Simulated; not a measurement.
Values are calculated unless marked as measured or tabulated.
Code: a radial shooting solver on a logarithmic mesh with Libxc functionals. Model: scalar-relativistic Kohn-Sham, r2SCAN, spin-polarised, spherical densities, finite nucleus; open shells are filled with parallel spins first (spin-orbit coupling, left out, can overturn this in heavy ions); meta-GGA in the generalised Kohn-Sham scheme; Fermi nuclear charge, rms radius of each element as measured or else 0.836 A^(1/3) + 0.57 fm. Each species is in its NIST ground configuration. Rank Fm3+, Cm3+, Es3+, Ac3+, Bk3+, Am3+, U3+, Md3+, Lr3+, Np3+, Th3+, Pu3+, Pa3+, No3+, Cf3+ by Delta-SCF ionisation energy (eV), largest first.

Answer. Ac3+ 46.975, Lr3+ 46.298, No3+ 44.762, Md3+ 43.171, Fm3+ 41.519, Cm3+ 40.214, Es3+ 39.796, Am3+ 38.534, Cf3+ 37.991, Pu3+ 36.789, Bk3+ 36.086, Np3+ 34.965, U3+ 33.048, Pa3+ 31.005, Th3+ 28.790.

Timing: 30 timed runs behind this took 0.27 to 0.34 s of wall time each (median 0.31 s), on one thread (processor not recorded).
